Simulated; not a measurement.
Results of a calculation; reference values are marked as such.
Ionisation ladder of mendelevium, from Md66+ to Md87+. Each ion is in the ground configuration listed by NIST, and IE = E(next ion) - E(this ion). Level of theory: scalar-relativistic Kohn-Sham, PBE, spin-polarised, spherical densities, finite nucleus; open shells are filled with parallel spins first (spin-orbit coupling, left out, can overturn this in heavy ions); Fermi nuclear charge, rms radius 5.89 fm (estimated from 0.836 A^(1/3) + 0.57 fm) (a radial shooting solver on a logarithmic mesh with Libxc functionals).

| species | configuration | E (hartree) | IE, Delta-SCF (eV) | -e(HOMO) (eV) | HOMO | <r> HOMO (bohr) | IE, NIST (eV) | kind | error (eV) |
|---|---|---|---|---|---|---|---|---|---|
| Md66+ | [Ar] 3d10 4s2 4p5 | -31790.6213 | 4934.1 | 4896.9 | 4p down | 0.266 | 4800 | theory | +134.1 |
| Md67+ | [Ar] 3d10 4s2 4p4 | -31609.2965 | 5016.3 | 4979.5 | 4p down | 0.265 | 4890 | theory | +126.3 |
| Md68+ | [Ar] 3d10 4s2 4p3 | -31424.9512 | 5122.4 | 5084.0 | 4p up | 0.264 | 4970 | theory | +152.4 |
| Md69+ | [Ar] 3d10 4s2 4p2 | -31236.7051 | 5207.0 | 5168.9 | 4p up | 0.263 | 5580 | theory | -373.0 |
| Md70+ | [Ar] 3d10 4s2 4p1 | -31045.3522 | 5290.5 | 5252.9 | 4p up | 0.262 | 5680 | theory | -389.5 |
| Md71+ | [Ar] 3d10 4s2 | -30850.9293 | 5966.9 | 5926.6 | 4s | 0.248 | 5930 | theory | +36.9 |
| Md72+ | [Ar] 3d10 4s1 | -30631.6494 | 6064.8 | 6024.1 | 4s up | 0.247 | 6030 | theory | +34.8 |
| Md73+ | [Ar] 3d10 | -30408.7709 | 9561.7 | 9473.4 | 3d | 0.119 | 9430 | theory | +131.7 |
| Md74+ | [Ar] 3d9 | -30057.3856 | 9752.7 | 9664.0 | 3d down | 0.118 | 9620 | theory | +132.7 |
| Md75+ | [Ar] 3d8 | -29698.9801 | 9944.5 | 9855.4 | 3d down | 0.118 | 9810 | theory | +134.5 |
| Md76+ | [Ar] 3d7 | -29333.5251 | 10137.0 | 10047.6 | 3d down | 0.117 | 10020 | theory | +117.0 |
| Md77+ | [Ar] 3d6 | -28960.9987 | 10329.7 | 10240.2 | 3d down | 0.116 | 10220 | theory | +109.7 |
| Md78+ | [Ar] 3d5 | -28581.3896 | 10578.0 | 10485.4 | 3d up | 0.116 | 10410 | theory | +168.0 |
| Md79+ | [Ar] 3d4 | -28192.6551 | 10777.3 | 10684.2 | 3d up | 0.115 | 10930 | theory | -152.7 |
| Md80+ | [Ar] 3d3 | -27796.5974 | 10977.3 | 10883.9 | 3d up | 0.115 | 11130 | theory | -152.7 |
| Md81+ | [Ar] 3d2 | -27393.1884 | 11177.9 | 11084.2 | 3d up | 0.114 | 11350 | theory | -172.1 |
| Md82+ | [Ar] 3d1 | -26982.4080 | 11378.8 | 11285.0 | 3d up | 0.113 | 11560 | theory | -181.2 |
| Md83+ | [Ar] | -26564.2466 | 12554.1 | 12474.7 | 3p | 0.126 | 12130 | theory | +424.1 |
| Md84+ | [Ne] 3s2 3p5 | -26102.8932 | 12732.5 | 12653.6 | 3p down | 0.125 | 12310 | theory | +422.5 |
| Md85+ | [Ne] 3s2 3p4 | -25634.9819 | 12907.8 | 12830.3 | 3p down | 0.125 | 12500 | theory | +407.8 |
| Md86+ | [Ne] 3s2 3p3 | -25160.6294 | 13139.3 | 13056.8 | 3p up | 0.124 | 12680 | theory | +459.3 |
| Md87+ | [Ne] 3s2 3p2 | -24677.7702 | 13320.8 | 13238.8 | 3p up | 0.124 | 14560 | theory | -1239.2 |

Reference values: NIST Atomic Spectra Database (exp. = measured, semi-emp. = semi-empirical, theory = theoretical value adopted there). The ionisation energy per charge of the ion left behind rises most, in proportion, at Md73+ ([Ar] 3d10), from 83.080 to 129.21 eV. Open shells are spherical and high-spin; term and fine-structure splittings are not resolved. Spin-orbit splitting is averaged out at the scalar-relativistic level.

Time and hardware: 23 timed runs behind this needed 0.1 to 0.17 s of wall time each (median 0.13 s), on one thread (processor not recorded).
